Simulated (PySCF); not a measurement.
**Dy(CN)2: from a saddle point downhill**

PySCF 2.14.0, RKS B3LYP, Dy lcecp-0-SVP with ECP56, C def2-SVP, N def2-SVP; non-relativistic Hamiltonian with scalar-relativistic core potentials where named; density fitting; no spin-orbit coupling. Relaxed within the symmetry of its start, the geometry (D∞h) is

```xyz
5

Dy    0.0000    0.0000    0.0000
C     0.0000    0.0000    2.5331
N     0.0000    0.0000    3.7023
C     0.0000    0.0000   -2.5331
N     0.0000    0.0000   -3.7023
```

and its lowest harmonic modes are -42, -42, 48, 48, 85, 85 cm⁻¹ (negative: unstable). It was moved along the lowest mode and relaxed again, within the group C2v that the move left.

Task: Where does it end, and how much lower?

Result: In C2v, 0.032 eV lower, after 20 steps:
```xyz
5

Dy   -0.6353   -0.1627    0.0000
C     0.2139    0.0548    2.3445
N     0.4170    0.1068    3.4945
C     0.2139    0.0548   -2.3445
N     0.4170    0.1068   -3.4945
```

Task: How do the contacts change?

Result: 
| contact | saddle (Å) | end (Å) |
| --- | --- | --- |
| Dy1–C2 (CN) | 2.533 | 2.503 |
| Dy1–C4 (CN) | 2.533 | 2.503 |


Task: Is the end a minimum?

Result: Yes, as far as the noise of the softest modes lets one tell (those above −25 cm⁻¹ count as noise); lowest modes 22, 81, 84, 98, 107, 311 cm⁻¹.

An lcecp potential fixes the number of 4f electrons, so in runs with it no electron can move into or out of that shell; real Dy(II) is rare or takes another configuration.

State: singlet in the valence, with the 4f electrons in the core potential.

Cost: 4 timed runs behind this (inputs of 5 atoms) took 9.3 to 52 s of wall time each, on 2 threads of Arm Neoverse V1. The hosts were shared with other jobs.
